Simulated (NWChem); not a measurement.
InH$_{2}$OCl$_{2}$F; SMILES of its parts O.[Cl][In]([Cl])[F]

```xyz
7

In     0.0738     0.0774     0.1177
F      1.7648     0.0877     1.1582
Cl    -1.0131     2.1040    -0.2023
Cl    -0.9844    -1.9960    -0.0459
O      1.7559    -0.1934    -1.4108
H      1.8104    -1.0668    -1.8222
H      2.4046    -0.1876    -0.6763
```
Atoms are numbered in this order, from 1.

Computed with NWChem. STO-3G and 3-21G are far too small for this property and stand as cheap habits. All runs use the structure optimised with PBE0/def2-SVP (def2 core potentials past Kr). B3LYP is NWChem's, with the RPA form of VWN correlation. Field at 589 nm.

Q: Predict the results for B3LYP/STO-3G (all-electron, non-relativistic). Quantities: isotropic polarisability (bohr³); anisotropy (bohr³).

A: 
```yaml
isotropic polarisability (bohr³): 27.8
anisotropy (bohr³): 18.9
```
